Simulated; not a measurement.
Nd, 60 electrons, occupied as [Xe] 4f4 6s1.75 5d0.25 (fractional occupations, a model configuration). All-electron calculation, Dirac Kohn-Sham, PBE, spin-unpolarised, spherical densities, finite nucleus; open shells are shared between the two j in proportion to 2j + 1; Fermi nuclear charge, rms radius 4.9123 fm. Program: a radial shooting solver on a logarithmic mesh with Libxc functionals.

Spin-orbit splittings of the eigenvalues, e(l+1/2) - e(l-1/2), with zeta = 2 splitting/(2l+1) and mean radii in bohr:

shell  occ.  splitting (eV)  zeta (eV)  <r> j=l-1/2  <r> j=l+1/2
2p        6           520.1      346.7      0.08422      0.09063
3p        6           103.8      69.21       0.2556       0.2681
3d       10           22.44      8.976       0.2394       0.2433
4p        6           22.51      15.01       0.6237       0.6519
4d       10           3.978      1.591       0.7012       0.7113
4f        4          0.4017     0.1148        1.122        1.150
5p        6           3.010      2.007        1.669        1.762
5d     0.25          0.1602    0.06406        3.335        3.456
6p        0          0.1604     0.1069        6.030        6.360

The run behind this took 0.36 s of wall time on one thread (processor not recorded).
